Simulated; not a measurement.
`F[SiH]([SeH])O[SiH3]` + H–F → `F[SiH](F)O[SiH3]` + H₂Se at 700 K and 1 bar (ligand exchange at the Si–Se bond).

Calculated with an electronic-structure code (gas phase, PBE0-D4/def2-TZVP geometries, no zero-point term in ΔE). CCSD(T)/CBS is the MP2 limit (def2-TZVPP, def2-QZVPP) plus CCSD(T) − MP2 in def2-TZVPP, frozen cores. This one scheme is used for every species. For Se outer-core shells are correlated without core-valence functions, which leaves a few kJ/mol of doubt a bond. Scalar relativity is left out up to krypton. Each species was taken in one conformer, which may not be the lowest.

```json
{"species": "`F[SiH]([SeH])O[SiH3]`", "CCSD(T)/CBS energy (Eh)": "-3157.02257", "H − E (kJ/mol)": "220.2", "S (J/(mol·K))": "534.4"}
{"species": "H–F", "CCSD(T)/CBS energy (Eh)": "-100.39570", "H − E (kJ/mol)": "45.2", "S (J/(mol·K))": "198.5"}
{"species": "`F[SiH](F)O[SiH3]`", "CCSD(T)/CBS energy (Eh)": "-855.55648", "H − E (kJ/mol)": "195.3", "S (J/(mol·K))": "488.8"}
{"species": "H₂Se", "CCSD(T)/CBS energy (Eh)": "-2401.89790", "H − E (kJ/mol)": "61.1", "S (J/(mol·K))": "251.1"}
```

H − E and S are ideal-gas, rigid-rotor, harmonic terms from PBE0-D4/def2-TZVP, for one conformer and one mirror image of each species. 1 Eh = 2625.50 kJ/mol, R = 8.31446 J/(mol·K).

Problem. By hand: ΔE, ΔH, ΔS and ΔG.

Solution. ΔE = (-855.55648) + (-2401.89790) − (-3157.02257) − (-100.39570) = -0.03611 Eh = -94.8 kJ/mol. Δ(H − E) = 195.3 + 61.1 − 220.2 − 45.2 = -9.0, so ΔH = -103.8 kJ/mol. ΔS = 488.8 + 251.1 − 534.4 − 198.5 = 7.0 J/(mol·K). ΔG = -103.8 − 700 × (7.0)/1000 = -108.7 kJ/mol.

Problem. By hand: the equilibrium constant, and the temperature at which ΔG would vanish if ΔH and ΔS stayed fixed.

Solution. log₁₀ K = −ΔG/(RT ln 10) = 8.1. ΔH and −TΔS have one sign here, so there is no such temperature.

The number of gas molecules stays the same, so ΔS is small and ΔH decides. A doubt of 5 kJ/mol in ΔE shifts log₁₀ K by 0.4 here. Other conformers and mirror images would add mixing entropy, several J/(mol·K) or more a flexible species. Modes under 60 cm⁻¹, often nearly free rotors, make the harmonic entropy too high. These are equilibria of isolated gas molecules and say nothing of rates. Largest T1 diagnostic: 0.012 (customary marks: 0.02 for closed shells, 0.045 for open ones).

ΔS is within the doubt of such terms, so its sign, and with it that verdict, could turn.

Wall-clock times of runs on species here (2 to 10 atoms): PBE0-D4/def2-TZVPP single point (4 runs), 0.15 to 2.9 s each on 2 to 4 threads; CCSD(T)/def2-QZVPP single point (2 runs), 0.75 to 7.5 s each on 2 threads; PBE0-D4/def2-TZVP relaxation (4 runs), 0.76 s to 2.9 min each on 2 to 4 threads; MP2/def2-QZVPP single point (2 runs), 19 to 21 s each on 4 threads; CCSD(T)/def2-TZVPP single point (4 runs), 0.25 to 98 s each on 2 to 4 threads; PBE0-D4/def2-TZVP vibrational analysis (4 runs), 1.2 s to 2.3 min each on 2 to 4 threads. They ran on AMD EPYC 7R13 or Intel Xeon Platinum 8375C (where recorded). Some hosts were shared with other jobs. The program was a development build.
